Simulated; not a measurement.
Values are calculated unless marked as measured or tabulated.
Ionisation ladder of tin, from Sn44+ to Sn46+. Each ion is in the ground configuration listed by NIST, and IE = E(next ion) - E(this ion). Level of theory: non-relativistic Kohn-Sham, TPSS, spin-polarised, spherical densities, point nucleus; open shells are filled with parallel spins first (spin-orbit coupling, left out, can overturn this in heavy ions); meta-GGA in the generalised Kohn-Sham scheme; relativity is left out, which matters for an element this heavy (a radial shooting solver on a logarithmic mesh with Libxc functionals).

species,configuration,E (hartree),"IE, Delta-SCF (eV)","IE, NIST (eV)",kind,error (eV)
Sn44+,[He] 2s2 2p2,-3590.22612,7280.3,7531,semi-emp.,-250.7
Sn45+,[He] 2s2 2p1,-3322.68077,7485.1,7790,theory,-304.9
Sn46+,[He] 2s2,-3047.60672,7774.7,8103,semi-emp.,-328.3

Reference values: NIST Atomic Spectra Database (exp. = measured, semi-emp. = semi-empirical, theory = theoretical value adopted there). The ionisation energy per charge of the ion left behind rises most, in proportion, at Sn46+ ([He] 2s2), from 162.72 to 165.42 eV. Relativity is left out here, which matters for elements this heavy. Open shells are spherical and high-spin; term and fine-structure splittings are not resolved.

Timing: 4 timed runs behind this took 0.05 to 0.1 s of wall time each, on one thread (processor not recorded).
